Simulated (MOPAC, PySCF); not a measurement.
C₃H₇B, SMILES `C1C(C1)B`, neutral singlet in the gas phase. 

Cartesian coordinates (Å):
SMILES: BC1CC1
```xyz
11

B      1.5293    -0.0009    -0.5248
C      0.1154    -0.5237    -0.3297
C     -0.6069    -0.1701     0.9937
C     -1.0301     0.5147    -0.2418
H      1.8251     1.0626    -0.0360
H      2.3601    -0.6103    -1.1471
H     -0.1904    -1.4815    -0.7557
H     -0.0358     0.3897     1.7335
H     -1.2412    -0.9568     1.4013
H     -0.7598     1.5609    -0.3798
H     -1.9657     0.2153    -0.7136
```
Charge 0, spin multiplicity 1.

All levels are single points at this geometry (PBE-D3(BJ)/def2-TZVP); Pople sets use spherical d functions. Orbital energies aren't observables, and empty levels follow the basis.

```csv
level,HOMO (eV),LUMO (eV),gap (eV),dipole (D),"vertical IE, Delta-SCF (eV)"
PBE-D3(BJ)/def2-TZVP in PySCF,-7.09,-2.07,5.02,1.45,10.23
B3LYP/6-31G* in PySCF,-7.92,-0.83,7.10,1.39,10.37
BP86/6-31G* in PySCF,-6.92,-1.72,5.20,1.52,–
AM1 in MOPAC,-10.89,1.41,12.30,0.81,–
PM3 in MOPAC,-11.54,0.34,11.89,1.39,–
PM6 in MOPAC,-10.75,-0.03,10.72,0.81,–
```
